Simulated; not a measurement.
Program: an electronic-structure code.

The input (input.yaml):

```yaml
crystal:
  lattice:
    - [0.0, 5.43, 5.43]
    - [5.43, 0.0, 5.43]
    - [5.43, 5.43, 0.0]
  atoms:
    - { symbol: Si, position: [0.00717058, 0.00732492, -0.01693901] }
    - { symbol: Si, position: [0.12392699, 0.13665263, 0.11994071] }
    - { symbol: Si, position: [0.00718021, 0.00739695, 0.50280202] }
    - { symbol: Si, position: [0.16797059, 0.10215747, 0.61517479] }
    - { symbol: Si, position: [-0.01908881, 0.51062337, 0.00436532] }
    - { symbol: Si, position: [0.12569988, 0.61778186, 0.12369376] }
    - { symbol: Si, position: [0.01189282, 0.4733026, 0.50754524] }
    - { symbol: Si, position: [0.12575657, 0.61784262, 0.63311689] }
    - { symbol: Si, position: [0.49648993, 0.0053602, -0.00076526] }
    - { symbol: Si, position: [0.63320148, 0.12850379, 0.11200927] }
    - { symbol: Si, position: [0.53972415, -0.01100734, 0.48580673] }
    - { symbol: Si, position: [0.63320319, 0.12851394, 0.6266289] }
    - { symbol: Si, position: [0.49779126, 0.50264652, -0.00224976] }
    - { symbol: Si, position: [0.60975287, 0.63142151, 0.12958993] }
    - { symbol: Si, position: [0.4978207, 0.50263881, 0.50212391] }
    - { symbol: Si, position: [0.63758276, 0.61219377, 0.62528219] }
    - { symbol: Cu, position: [-0.03516658, 0.839669, 0.34796625] }
total_charge: 1
basis:
  ecutwfc: 420.0
kpoints:
  mp_grid: { grid: [2, 2, 2] }
hamiltonian:
  xc: pbe
  pseudopotentials: { kind: paw, paw: { folder: soft_1 } }
scf:
  occupations: { method: fermi_dirac, width: 0.02 }
  lower_state_search: "off"
  max_iter: 2
neb:
  images: 3
  f_tol: 0.2
  max_iterations: 8
  order_check: false
  final_atoms:
    - { symbol: Si, position: [-0.00398815, 0.01367011, -0.00167645] }
    - { symbol: Si, position: [0.11731064, 0.14250446, 0.12225934] }
    - { symbol: Si, position: [-0.01201138, 0.00555967, 0.50501859] }
    - { symbol: Si, position: [0.11922694, 0.12623733, 0.62566842] }
    - { symbol: Si, position: [0.02280397, 0.51038563, 0.00939481] }
    - { symbol: Si, position: [0.1353281, 0.63979538, 0.13920568] }
    - { symbol: Si, position: [-0.00409412, 0.49883518, 0.51299432] }
    - { symbol: Si, position: [0.11738585, 0.62284939, 0.64147686] }
    - { symbol: Si, position: [0.50711385, 0.00183901, -0.00824701] }
    - { symbol: Si, position: [0.62175659, 0.12790902, 0.12305723] }
    - { symbol: Si, position: [0.49315213, -0.00397644, 0.49555312] }
    - { symbol: Si, position: [0.61398537, 0.12114879, 0.62058424] }
    - { symbol: Si, position: [0.51240731, 0.50036466, -0.00010897] }
    - { symbol: Si, position: [0.65156658, 0.6180218, 0.11746675] }
    - { symbol: Si, position: [0.50710121, 0.49230483, 0.50124588] }
    - { symbol: Si, position: [0.62169827, 0.62356272, 0.62742911] }
    - { symbol: Cu, position: [0.28522328, 0.77736204, 0.27640834] }
```

Run as:

```bash
$ dft run input.yaml --threads 1 --pin off --max-ram 3072MiB --backend cpu --events-out ev --progress --plain --runs-dir out
```

Task: What happens when this is run?

Result: The run did not converge.

```
[...]
Error: did not converge after 2 iterations: dr2 = 3.92e0 (threshold 1.00e-7), under the density mixer `msr1`, which `scf.mixing.algorithm: auto` chose by the deck's other keys (type `scf.mixing.algorithm: msr1` to keep it); raise `scf.max_iter`, which need not help a stalled SCF, or adjust the mixing (`scf.mixing`) or, under a smearing, its width (`scf.occupations.width`, in either direction: another width is another result); this run sums exchange and correlation on more points than the dense …
```

Run time: the run behind this (17 atoms in its input, 2 SCF iterations) lasted 5.9 s of wall time on one thread of Intel Xeon at 2.5 GHz (Skylake/Cascade Lake), with a peak memory of 0.54 GiB. The host was shared, so the time is rough. The program was a development build.
